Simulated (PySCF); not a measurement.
A GIAO shielding run with PySCF (density fitting, non-relativistic, gas phase) on `C[C@@H](C[AsH2])C1CC1`, C6H13As:

```
$ OMP_NUM_THREADS=1 python probes_run.py task.json out

{"job": {"kind": "nmr", "xc": "PBE0", "basis": "pcSseg-1"}, "charge": 0, "multiplicity": 1}
C      0.209036    -1.617926    -0.939826
C      0.187019    -0.360070    -0.077774
C      1.307997     0.617763    -0.431411
As     3.129512    -0.118432    -0.145411
C     -1.154715     0.334903    -0.177372
C     -1.653787     1.193357     0.944329
C     -2.310915    -0.127158     0.656727
H      0.067840    -1.361633    -2.002842
H     -0.601582    -2.303730    -0.651380
H      1.162563    -2.161477    -0.853566
H      0.317175    -0.662754     0.979072
H      1.194634     1.547547     0.143630
H      1.247317     0.884709    -1.500456
H      3.058034    -0.066451     1.380530
H      3.832655     1.234665    -0.213678
H     -1.397720     0.675722    -1.191695
H     -1.031658     1.267584     1.841708
H     -2.197346     2.109813     0.700754
H     -2.131406    -0.947690     1.358276
H     -3.311095    -0.127427     0.216073
```

Hardware: 1 thread of an Arm Neoverse V2, shared host. The job also computes population analyses, field gradients, ring-centre shieldings.

Problem. How large is the calculation?

Solution. 82 electrons, 208 basis functions and 1148 auxiliary functions.

Problem. How long does it take, and how much memory does it need?

Solution. 38 s of wall time, with 11 SCF cycles and 4 response iterations; peak memory 1.1 GiB. Times on a shared host scatter by some tens of per cent.

Problem. And these other runs on the same molecule and hardware: GIAO shielding at WP04/pcSseg-1?

Solution. WP04/pcSseg-1: 208 functions, 37 s.
